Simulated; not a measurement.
Br4+, 31 electrons, occupied as [Ar] 3d10 4p1 5s2 (not the ground configuration). All-electron calculation, scalar-relativistic Kohn-Sham, exchange-only r2SCAN, spin-unpolarised, spherical densities, finite nucleus; meta-GGA in the generalised Kohn-Sham scheme; Fermi nuclear charge, rms radius 4.1629 fm. Program: a radial shooting solver on a logarithmic mesh with Libxc functionals.

Normalised radial functions P(r) = r R(r), r in bohr:

r,2p,4p
0.005793,0.0411,0.0062
0.007665,0.0682,0.0102
0.01014,0.1124,0.0168
0.01342,0.1831,0.0274
0.01775,0.2936,0.0439
0.02349,0.4605,0.0686
0.03083,0.6934,0.1026
0.0408,1.0171,0.1489
0.05398,1.4187,0.2035
0.07142,1.8542,0.2557
0.0945,2.2268,0.2830
0.125,2.3982,0.2529
0.1654,2.2443,0.1342
0.2172,1.7724,-0.0669
0.2873,1.1091,-0.3049
0.3802,0.5224,-0.4519
0.503,0.1722,-0.3784
0.6656,0.0358,-0.0507
0.8806,0.0042,0.4125
1.165,0.0002,0.7951
1.529,0.0000,0.8913
2.024,0.0000,0.6736
2.677,0.0000,0.3475
3.543,0.0000,0.1225
4.687,0.0000,0.0232
6.202,0.0000,0.0022
8.206,0.0000,0.0001

2p: eigenvalue -1609.7 eV, 0 radial nodes, <r> = 0.165 bohr, 90 % of the charge inside 0.270 bohr. 4p: eigenvalue -59.264 eV, 2 radial nodes at r = 0.200, 0.688 bohr, <r> = 1.63 bohr, 90 % of the charge inside 2.38 bohr.

The calculation behind this needed 0.08 s on one thread (processor not recorded).
